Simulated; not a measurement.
Reactions of `[NH2][GaH][SiH2][SiH3]`.

Calculated with an electronic-structure code (gas phase, PBE0-D4/def2-TZVP geometries, no zero-point term in ΔE). CCSD(T)/CBS adds triple-zeta CCSD(T) − MP2 to the extrapolated MP2 energy (def2 sets, frozen cores). This one scheme is used for every species. DFT in def2-TZVPP. Elements past krypton have def2 core potentials. For Br, Ga, Ge, In, Te outer-core shells are correlated without core-valence functions, which leaves a few kJ/mol of doubt a bond. Scalar relativity is left out up to krypton. One conformer a species, not always the lowest.

| reaction | r2SCAN-D4 (kJ/mol) | PBE-D4 (kJ/mol) |
| --- | --- | --- |
| `[NH2][GaH][SiH2][SiH3]` + `N[SiH2][SiH3]` → `[NH2][GaH][NH2]` + `[SiH3][SiH2][SiH2][SiH3]` | 14 | 13 |
| `[NH2][GaH][SiH2][SiH3]` + `FBr` → `[NH2][GaH][Br]` + `F[SiH2][SiH3]` | -465 | -425 |
| `[NH2][GaH][SiH2][SiH3]` + `O[SiH2][S][GeH3]` → `[NH2][GaH][SiH2]O` + `[SiH3][SiH2][S][GeH3]` | 36 | 33 |
| `[NH2][GaH][SiH2][SiH3]` + HBr → `[NH2][GaH][Br]` + `[SiH3][SiH3]` | -108 | -94 |
| `[NH2][GaH][SiH2][SiH3]` + CH₃NH₂ → `CN[SiH2][SiH3]` + `[NH2][GaH2]` | -7 | 3 |
| `[NH2][GaH][SiH2][SiH3]` + H₂Te → `[SiH3][SiH2][TeH]` + `[NH2][GaH2]` | -31 | -27 |
| `[NH2][GaH][SiH2][SiH3]` + `C#[C][GeH2][F]` → `C#[C][GeH2][GaH][NH2]` + `F[SiH2][SiH3]` | -70 | -66 |
| `[NH2][GaH][SiH2][SiH3]` + `O[SiH](F)[SiH3]` → `F[SiH]([SiH3])O[SiH3]` + `[NH2][GaH][SiH3]` | -85 | -67 |
| `[NH2][GaH][SiH2][SiH3]` + `[NH2][In]([OH])[SH]` → `[NH2][In]([SH])[O][SiH3]` + `[NH2][GaH][SiH3]` | -89 | -68 |
| `[NH2][GaH][SiH2][SiH3]` + `N[SiH2]F` → `F[SiH2]N[SiH2][SiH3]` + `[NH2][GaH2]` | -13 | -2 |

Question: Give the CCSD(T)/CBS values in the same order. (An estimate is asked.)

Answer: The calculation gave: 11, -473, 33, -108, -8, -35, -78, -92, -97, -17 kJ/mol.

Largest T1 diagnostic: 0.015, for `[NH2][In]([OH])[SH]`.

Wall times of runs on species here (2 to 14 atoms): PBE-D4/def2-TZVPP single point (26 runs), 0.3 to 10 s each on 2 to 4 threads, plus one NVIDIA H100 GPU for one of the runs; PBE0-D4/def2-TZVP vibrational analysis (18 runs), 1.5 s to 5 min each on 2 to 4 threads. They ran on various AMD EPYC and Arm Neoverse processors (where recorded). Some hosts and some GPUs were shared, so the times are rough. The program was a development build.
